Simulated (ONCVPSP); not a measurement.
## Scattering properties, ONCV potential for Lr

Lr, optimised norm-conserving Vanderbilt (ONCV), made with ONCVPSP 4.0.1 (BLYP, fully relativistic). Core [Rn], reference 5f14 7s2 7p1. Waves: 7s: rc 2.35 bohr, ncon 4, nbas 7, qcut 2.7 1/bohr, 2 projectors, debl 3.9 Ha; 7p: rc 4.00 bohr, ncon 5, nbas 8, qcut 2.5 1/bohr, 3 projectors, debl 2.4 Ha; d scattering state at 0.39 Ha: rc 3.55 bohr, ncon 4, nbas 7, qcut 2.3 1/bohr, 3 projectors, debl 3.4 Ha; 5f: rc 1.10 bohr, ncon 4, nbas 9, qcut 18.7 1/bohr, 1 projector. Local part: polynomial inside 0.90 bohr (lpopt 3, dvloc0 -1 Ha). Core correction: Teter function, fcfact 5.5, rcfact 1.15.

Open shells are filled in proportion to 2j + 1.

In the d channel the program set the typed energies aside and used -0.093, 3.307, 6.707 Ha (j = l + 1/2; the other j can differ).

The phase is arctan(r·R′/R) of the radial function R(r), unwrapped; energies in Ha, scanned from -2 to 5 Ha. A pole is an energy at which the radial function vanishes at the test radius. The pseudo phase is shifted by a multiple of π to meet the all-electron one at the reference energy, and phase errors are pseudo minus all-electron; the curves can meet again beyond the range given. Levels narrower than the energy grid can be missing from the lists of poles. n/a: not evaluated, since a narrow level or a reset projector energy made the automatic matching unsafe.

```tsv
channel	radius (bohr)	reference energy (Ha)	poles, all-electron	poles, pseudo	unbroken range about the reference energy with phases within 0.05 rad	phase error 1 Ha above the reference energy (rad)
s	2.39	-0.24	2.09	-0.54, 2.07	-0.5 to 4.4	+0.001
p3/2	4.07	-0.06	0.53, 2.47	0.50, 2.47, 3.42	n/a	n/a
p1/2	4.07	-0.10	0.27, 2.04, 4.68	0.27, 2.04, 4.25, 4.68	below 0.8	-0.123
d5/2	3.61	-0.09	0.09, 1.79, 4.61	-0.82, 0.23, 3.94	-0.1 to 0.0	+2.555
d3/2	3.61	-0.09	0.03, 1.70, 4.47	-0.58, 0.14, 3.92	-0.2 to 0.0	+2.642
f7/2	1.12	-0.46	2.16	2.15	the whole range	+0.000
f5/2	1.12	-0.56	1.92	1.92	the whole range	+0.000
```

Note: ghosts flagged at negative energy: s at -362.1 eV, s at -15.0 eV, p3/2 at -205.1 eV, d5/2 at -23.0 eV, p1/2 at -182.2 eV and 1 more; GHOST(+) flagged for p3/2 at 94.9 eV, p1/2 at 116.4 eV, d5/2 at 180.0 eV, d3/2 at 181.3 eV, d5/2 at 259.4 eV and 2 more. A true bound ghost makes a file unfit for plane-wave use.

Phases in the s channel:

```
E (Ha)  all-electron  pseudo
 -1.98         1.301   4.391
 -1.80         1.268   4.364
 -1.62         1.232   4.331
 -1.44         1.189   4.290
 -1.26         1.135   4.235
 -1.08         1.063   4.160
 -0.90         0.961   4.050
 -0.72         0.808   3.874
 -0.54         0.566   1.060
 -0.36         0.189   0.197
 -0.18        -0.287  -0.287
  0.00        -0.697  -0.692
  0.18        -0.966  -0.961
  0.36        -1.135  -1.131
  0.54        -1.246  -1.244
  0.72        -1.324  -1.323
  0.90        -1.381  -1.381
  1.08        -1.425  -1.426
  1.26        -1.461  -1.462
  1.44        -1.491  -1.492
  1.62        -1.516  -1.518
  1.80        -1.539  -1.541
  1.98        -1.559  -1.562
  2.16        -1.578  -1.581
  2.34        -1.597  -1.599
  2.52        -1.615  -1.617
  2.70        -1.633  -1.635
  2.88        -1.653  -1.654
  3.06        -1.673  -1.675
  3.24        -1.697  -1.698
  3.42        -1.724  -1.724
  3.60        -1.756  -1.756
  3.78        -1.797  -1.797
  3.96        -1.852  -1.854
  4.14        -1.930  -1.938
  4.32        -2.052  -2.083
  4.50        -2.266  -2.377
  4.68        -2.677  -3.033
  4.86        -3.329  -3.820
```

The ONCVPSP run behind this needed 11 s of wall time on one thread (processor not recorded).
